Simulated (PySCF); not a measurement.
## C4H9ClO2Si2: full NMR table

| Item | Value |
| --- | --- |
| Formula | C4H9ClO2Si2 |
| SMILES | [SiH3]OCOC1=C([SiH2]Cl)C1 |
| Point group of the computed structure | C1 |
| Degrees of unsaturation | 2 |
| Carbon signals | 4 |
| Proton signals | 4 |

Mapped SMILES: `[SiH3:1][O:2][CH2:3][O:4][C:5]1=[C:6]([SiH2:7][Cl:8])[CH2:9]1`. Each H is labelled by its parent atom.

No relativistic terms, fast rotation and ring inversion assumed for equivalent nuclei, single conformer, gas phase. σ from GIAO-PBE0/pcSseg-1; coordinates at the GFN2-xTB level; PySCF.

Referencing at the same level of theory: 1H (σ = 31.72 ppm), 13C (σ = 186.93 ppm), 29Si (σ = 349.16 ppm) against TMS; H2O for 17O (σ = 336.08 ppm).

| carbon | δC, type | δH (multiplicity) | HMBC from (2–3 bonds) | span of the C tensor (ppm) |
| --- | --- | --- | --- | --- |
| C3 | 93.4, CH2 | 5.65 (s) | H(Si1) | 41 |
| C5 | 167.1, C | – | H(C3), H(Si7), H(C9) | 231 |
| C6 | 77.4, C | – | H(Si7), H(C9) | 184 |
| C9 | 17.5, CH2 | 1.86 (s) | H(Si7) | 90 |

Other nuclei:
| atoms | nucleus | environment | δ (ppm) | σ (ppm) |
| --- | --- | --- | --- | --- |
| H(Si7) | 1H | hydrogen on a silicon bonded to C, Cl | 5.44 | 26.28 |
| H(Si1) | 1H | hydrogen on a silicon bonded to O | 4.70 | 27.01 |
| Si7 | 29Si | silicon bonded to C, Cl, 2 H | -39.1 | 388.3 |
| Si1 | 29Si | silicon bonded to O, 3 H | -39.5 | 388.7 |
| O4 | 17O | ether oxygen | 169.3 | 166.8 |
| O2 | 17O | oxygen bonded to C, Si | 50.4 | 285.7 |

Carbon types of the structure: 2 × C, 2 × CH2, leaving 5 H on heteroatoms. δC 167.1: alkene carbon bearing oxygen; an sp2 carbon further deshielded by the attached heteroatom. δC 93.4: sp3 carbon bearing two oxygens; 2 electronegative neighbours deshield it. δC 77.4: β carbon of an enol-ether or enamine type C=C; the O or N lone pair pushes π density onto this β carbon and shields it. δC 17.5: three-membered-ring carbon; carbons of three-membered rings are unusually shielded. δH 5.65: hydrogen on an sp3 carbon bearing two oxygens; its carbon carries O, which withdraws density.

Shifts are as computed. Against solution values, carbons near 30 ppm lie about +3 ppm off and those near 130 ppm about +5 ppm. Of 1211 compounds with measured shifts, 218 miss one by over three times the rms of a fit or turn the order of signals round; such compounds aren't used in these exercises. Experimental scales use liquid or dissolved standards, which lie at an offset from isolated H2O (liquid H2O: subtract about 36 ppm). Multiplicities follow the n + 1 count of equivalent neighbours, as no J values were calculated; m marks all less simple cases, F and P coupling included.

The PBE0/pcSseg-1 NMR shielding run behind this (18 atoms in its input) needed 53 s of wall time on one thread of Arm Neoverse V1, with a peak memory of 0.99 GiB. The host was shared with other jobs.
